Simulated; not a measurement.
# Nudged elastic band run: FH$_{5}$OSi$_{2}$

The input (input.yaml):

```yaml
crystal:
  periodic: [false, false, false]
  atoms:
    - { symbol: Si, position_ang: [0.397479, 0.03583, 0.06365] }
    - { symbol: O, position_ang: [0.282451, -0.215618, 1.680908] }
    - { symbol: H, position_ang: [-0.583342, -0.324366, 2.071293] }
    - { symbol: H, position_ang: [1.830359, 0.234157, -0.195529] }
    - { symbol: Si, position_ang: [-0.947046, 1.806224, -0.656122] }
    - { symbol: H, position_ang: [-2.362776, 1.555285, -0.304686] }
    - { symbol: H, position_ang: [-0.521413, 3.056407, 0.008451] }
    - { symbol: H, position_ang: [-0.847763, 1.988011, -2.119052] }
    - { symbol: F, position_ang: [-0.072549, -1.274731, -0.731711] }
basis:
  gaussian: { orbitals: "6-31G*" }
hamiltonian:
  xc: { name: BHLYP }
neb:
  order_check: false
  images: 7
  f_tol: 0.05
  max_iterations: 58
  final_atoms:
    - { symbol: Si, position_ang: [0.00487325, -0.41878687, -0.83120206] }
    - { symbol: O, position_ang: [1.13664811, 0.26094701, 0.82425605] }
    - { symbol: H, position_ang: [0.54933877, 0.27289648, 1.58933321] }
    - { symbol: H, position_ang: [1.85618877, -0.34287416, 1.02769918] }
    - { symbol: Si, position_ang: [-1.14712349, 1.6995303, -0.78202294] }
    - { symbol: H, position_ang: [-2.50434414, 1.59328632, -1.37411938] }
    - { symbol: H, position_ang: [-1.33350726, 2.19340188, 0.61159461] }
    - { symbol: H, position_ang: [-0.42700468, 2.76453372, -1.52461295] }
    - { symbol: F, position_ang: [-0.95966931, -1.16173569, 0.27627629] }
  initial_path:
    images:
      - { positions_ang: [[0.397479, 0.03583, 0.06365], [0.282451, -0.215618, 1.680908], [-0.583342, -0.324366, 2.071293], [1.830359, 0.234157, -0.195529], [-0.947046, 1.806224, -0.656122], [-2.362776, 1.555285, -0.304686], [-0.521413, 3.056407, 0.008451], [-0.847763, 1.988011, -2.119052], [-0.072549, -1.274731, -0.731711]] }
      - { positions_ang: [[0.2969398, 0.02638828, 0.04746938], [0.47485521, -0.16253904, 1.64912672], [-0.40129278, -0.31269318, 2.0291282], [1.779762, 0.17277609, -0.07193053], [-0.97212296, 1.80810494, -0.67564427], [-2.38152936, 1.53848908, -0.4880116], [-0.64214878, 3.00460039, 0.07989575], [-0.73261886, 2.06618832, -2.07476739], [-0.24644429, -1.28011588, -0.67806426]] }
      - { positions_ang: [[0.19640059, 0.01694656, 0.03128875], [0.66725943, -0.10946008, 1.61734544], [-0.21924355, -0.30102037, 1.9869634], [1.729165, 0.11139518, 0.05166795], [-0.99719991, 1.80998587, -0.69516655], [-2.40028271, 1.52169317, -0.67133719], [-0.76288455, 2.95279378, 0.15134049], [-0.61747471, 2.14436565, -2.03048277], [-0.42033958, -1.28550075, -0.62441752]] }
      - { positions_ang: [[0.09586139, 0.00750484, 0.01510813], [0.85966364, -0.05638113, 1.58556417], [-0.03719433, -0.28934755, 1.94479859], [1.678568, 0.05001428, 0.17526642], [-1.02227687, 1.81186681, -0.71468882], [-2.41903607, 1.50489725, -0.85466279], [-0.88362033, 2.90098716, 0.22278524], [-0.50233057, 2.22254297, -1.98619816], [-0.59423486, -1.29088563, -0.57077078]] }
      - { positions_ang: [[-0.00467781, -0.00193687, -0.00107249], [1.05206786, -0.00330217, 1.55378289], [0.14485489, -0.27767474, 1.90263379], [1.627971, -0.01136663, 0.29886489], [-1.04735382, 1.81374774, -0.7342111], [-2.43778942, 1.48810134, -1.03798838], [-1.00435611, 2.84918055, 0.29422999], [-0.38718643, 2.30072029, -1.94191355], [-0.76813015, -1.29627051, -0.51712404]] }
      - { positions_ang: [[-0.00229005, -0.10614937, -0.20860488], [1.07321292, 0.06276013, 1.37140118], [0.24597586, -0.14003193, 1.82430865], [1.68502544, -0.09424351, 0.48107346], [-1.07229624, 1.78519338, -0.74616406], [-2.4544281, 1.51439758, -1.12202113], [-1.08664389, 2.68523588, 0.37357114], [-0.39714099, 2.41667365, -1.8375884], [-0.81601494, -1.2626368, -0.31877396]] }
      - { positions_ang: [[9.772e-05, -0.21036187, -0.41613728], [1.09435798, 0.12882242, 1.18901947], [0.34709683, -0.00238913, 1.7459835], [1.74207988, -0.1771204, 0.66328203], [-1.09723866, 1.75663902, -0.75811702], [-2.47106678, 1.54069383, -1.20605388], [-1.16893168, 2.52129122, 0.4529123], [-0.40709555, 2.53262701, -1.73326325], [-0.86389973, -1.2290031, -0.12042387]] }
      - { positions_ang: [[0.00248548, -0.31457437, -0.62366967], [1.11550304, 0.19488472, 1.00663776], [0.4482178, 0.13525368, 1.66765836], [1.79913432, -0.25999728, 0.84549061], [-1.12218107, 1.72808466, -0.77006998], [-2.48770546, 1.56699007, -1.29008663], [-1.25121947, 2.35734655, 0.53225345], [-0.41705012, 2.64858036, -1.6289381], [-0.91178452, -1.19536939, 0.07792621]] }
      - { positions_ang: [[0.00487325, -0.41878687, -0.83120206], [1.13664811, 0.26094701, 0.82425605], [0.54933877, 0.27289648, 1.58933321], [1.85618877, -0.34287416, 1.02769918], [-1.14712349, 1.6995303, -0.78202294], [-2.50434414, 1.59328632, -1.37411938], [-1.33350726, 2.19340188, 0.61159461], [-0.42700468, 2.76453372, -1.52461295], [-0.95966931, -1.16173569, 0.27627629]] }
```

Command:

```bash
$ dft run input.yaml --threads 1 --pin off --max-ram 2048MiB --backend cpu --events-out ev --progress --plain --runs-dir out
```

Output, in part (warnings, iteration lines, the closing report on the highest movable image, with atoms numbered from 0):

```
NEB end point (image 0): max|allowed force component| = 1.483e-2 eV/Å (the criterion of neb.relax_end_points is 1.000e-2)
NEB end point (image 8): max|allowed force component| = 2.452e-2 eV/Å (the criterion of neb.relax_end_points is 1.000e-2)
NEB iter   1: max|band force component| = 1.271e1 eV/Å  barrier→ = 7.0068 eV  barrier← = 4.4136 eV  Δτ_max = 0.2000 Å  (233 SCF iters)
NEB iter   2: max|band force component| = 5.709e0 eV/Å  barrier→ = 4.8947 eV  barrier← = 2.3015 eV  Δτ_max = 0.2000 Å  (206 SCF iters)
NEB iter   3: max|band force component| = 2.546e0 eV/Å  barrier→ = 4.0467 eV  barrier← = 1.4535 eV  Δτ_max = 0.2000 Å  (201 SCF iters)
NEB iter   4: max|band force component| = 1.876e0 eV/Å  barrier→ = 3.8615 eV  barrier← = 1.2683 eV  Δτ_max = 0.2000 Å  (201 SCF iters)
NEB iter   5: max|band force component| = 1.425e0 eV/Å  barrier→ = 3.7833 eV  barrier← = 1.1901 eV  Δτ_max = 0.1979 Å  (204 SCF iters)
NEB iter   6: max|band force component| = 1.293e0 eV/Å  barrier→ = 3.6409 eV  barrier← = 1.0477 eV  Δτ_max = 0.1940 Å  (207 SCF iters)
NEB iter   7: max|band force component| = 1.795e0 eV/Å  barrier→ = 3.3668 eV  barrier← = 0.7736 eV  Δτ_max = 0.1004 Å  (205 SCF iters)
NEB iter   8: max|band force component| = 8.140e-1 eV/Å  barrier→ = 3.1417 eV  barrier← = 0.5485 eV  Δτ_max = 0.1996 Å  (200 SCF iters)
NEB iter   9: max|band force component| = 3.232e0 eV/Å  barrier→ = 3.1904 eV  barrier← = 0.5972 eV  CI = image 4  Δτ_max = 0.1997 Å  (199 SCF iters)
NEB iter  10: max|band force component| = 3.027e0 eV/Å  barrier→ = 3.4636 eV  barrier← = 0.8704 eV  CI = image 4  Δτ_max = 0.1982 Å  (205 SCF iters)
NEB iter  11: max|band force component| = 1.965e0 eV/Å  barrier→ = 3.9460 eV  barrier← = 1.3528 eV  CI = image 4  Δτ_max = 0.1998 Å  (201 SCF iters)
NEB iter  12: max|band force component| = 1.174e0 eV/Å  barrier→ = 4.1750 eV  barrier← = 1.5818 eV  CI = image 4  Δτ_max = 0.1807 Å  (206 SCF iters)
NEB iter  13: max|band force component| = 6.024e-1 eV/Å  barrier→ = 3.9506 eV  barrier← = 1.3574 eV  CI = image 4  Δτ_max = 0.1910 Å  (202 SCF iters)
NEB iter  14: max|band force component| = 5.920e-1 eV/Å  barrier→ = 3.9186 eV  barrier← = 1.3254 eV  CI = image 4  Δτ_max = 0.0798 Å  (201 SCF iters)
NEB iter  15: max|band force component| = 3.617e-1 eV/Å  barrier→ = 3.8998 eV  barrier← = 1.3066 eV  CI = image 4  Δτ_max = 0.1445 Å  (201 SCF iters)
NEB iter  16: max|band force component| = 3.636e-1 eV/Å  barrier→ = 3.8942 eV  barrier← = 1.3011 eV  CI = image 4  Δτ_max = 0.0733 Å  (205 SCF iters)
NEB iter  17: max|band force component| = 2.851e-1 eV/Å  barrier→ = 3.8907 eV  barrier← = 1.2975 eV  CI = image 4  Δτ_max = 0.0747 Å  (202 SCF iters)
NEB iter  18: max|band force component| = 2.316e-1 eV/Å  barrier→ = 3.8867 eV  barrier← = 1.2935 eV  CI = image 4  Δτ_max = 0.0747 Å  (209 SCF iters)
NEB iter  19: max|band force component| = 2.076e-1 eV/Å  barrier→ = 3.8833 eV  barrier← = 1.2901 eV  CI = image 4  Δτ_max = 0.0747 Å  (206 SCF iters)
NEB iter  20: max|band force component| = 1.339e-1 eV/Å  barrier→ = 3.8804 eV  barrier← = 1.2872 eV  CI = image 4  Δτ_max = 0.0747 Å  (197 SCF iters)
NEB iter  21: max|band force component| = 1.073e-1 eV/Å  barrier→ = 3.8784 eV  barrier← = 1.2852 eV  CI = image 4  Δτ_max = 0.0747 Å  (197 SCF iters)
NEB iter  22: max|band force component| = 6.739e-2 eV/Å  barrier→ = 3.8772 eV  barrier← = 1.2841 eV  CI = image 4  Δτ_max = 0.0599 Å  (198 SCF iters)
NEB iter  23: max|band force component| = 5.732e-2 eV/Å  barrier→ = 3.8765 eV  barrier← = 1.2834 eV  CI = image 4  Δτ_max = 0.0611 Å  (204 SCF iters)
NEB iter  24: max|band force component| = 5.747e-2 eV/Å  barrier→ = 3.8761 eV  barrier← = 1.2830 eV  CI = image 4  Δτ_max = 0.0730 Å  (190 SCF iters)
NEB iter  25: max|band force component| = 7.724e-2 eV/Å  barrier→ = 3.8759 eV  barrier← = 1.2827 eV  CI = image 4  Δτ_max = 0.0362 Å  (191 SCF iters)
NEB iter  26: max|band force component| = 7.589e-2 eV/Å  barrier→ = 3.8758 eV  barrier← = 1.2826 eV  CI = image 4  Δτ_max = 0.0180 Å  (185 SCF iters)
NEB iter  27: max|band force component| = 7.483e-2 eV/Å  barrier→ = 3.8758 eV  barrier← = 1.2826 eV  CI = image 4  Δτ_max = 0.0180 Å  (172 SCF iters)
NEB iter  28: max|band force component| = 5.984e-2 eV/Å  barrier→ = 3.8757 eV  barrier← = 1.2826 eV  CI = image 4  Δτ_max = 0.0180 Å  (173 SCF iters)
NEB iter  29: max|band force component| = 4.124e-2 eV/Å  barrier→ = 3.8757 eV  barrier← = 1.2826 eV  CI = image 4  Δτ_max = 0.0000 Å  (347 SCF iters)
Total energy: -20596.17696152 eV, -756.8955427456 hartree
Atom 0 at     0.495030     0.181786    -0.286663 Å, force     0.001253     0.004587     0.003509 eV/Å
Atom 1 at     0.338881    -0.036016     1.582808 Å, force     0.001253    -0.000695    -0.004459 eV/Å
Atom 2 at     0.100486    -0.938553     1.831619 Å, force    -0.002110    -0.000993     0.001690 eV/Å
Atom 3 at     1.465675    -0.037160     1.007706 Å, force     0.000932     0.000488    -0.000239 eV/Å
Atom 4 at    -1.012907     1.923471    -0.794842 Å, force     0.000221    -0.000098    -0.000267 eV/Å
Atom 5 at    -2.363526     1.649541    -0.255556 Å, force    -0.000075    -0.000025     0.000269 eV/Å
Atom 6 at    -0.504140     3.178994    -0.202144 Å, force    -0.000061     0.000262    -0.000113 eV/Å
Atom 7 at    -1.111464     2.107277    -2.259649 Å, force    -0.000108    -0.000036    -0.000020 eV/Å
Atom 8 at    -0.232635    -1.168141    -0.806077 Å, force    -0.001306    -0.003489    -0.000369 eV/Å
Dipole moment:     0.051786    -0.125310     0.200850 e Å
```

It converged. The profile has 3 maxima (images 1, 4, 6) with wells between them (images 2, 5): this band takes more than one step, which may be the mechanism or a detour left from its start path. A structure lower than the first end lies on the path between it and the top, so the climb from that side starts below the end, which may itself be a saddle point or a shallow side well. Neighbouring images differ by up to 3.0 eV, so the band resolves the path poorly. A vibrational analysis at the climbing image gives one clearly imaginary mode, 1732i cm⁻¹: a first-order saddle point. The orbitals stay closed-shell, which can raise the energy where a bond breaks towards radicals; this wasn't checked here.

Final band (atoms are numbered from 1 in the order of the input):

| image | path coordinate (Å) | energy (kJ/mol) | Si1–H4 (Å) | O2–H4 (Å) |
| --- | --- | --- | --- | --- |
| 0 | 0.00 | 0.0 | 1.47 | 2.47 |
| 1 | 0.76 | 4.3 | 1.48 | 2.55 |
| 2 | 1.52 | -0.8 | 1.48 | 2.55 |
| 3 | 2.29 | 81.6 | 1.47 | 2.09 |
| 4 | 3.05 | 374.0 | 1.63 | 1.27 |
| 5 | 4.22 | 251.1 | 2.61 | 0.96 |
| 6 | 5.38 | 254.9 | 2.62 | 0.96 |
| 7 | 6.54 | 254.4 | 2.62 | 0.96 |
| 8 | 7.70 | 250.2 | 2.62 | 0.96 |

Time of the run: 9.7 min on 1 thread of Arm Neoverse V2, on a shared host, peak memory 0.16 GiB.
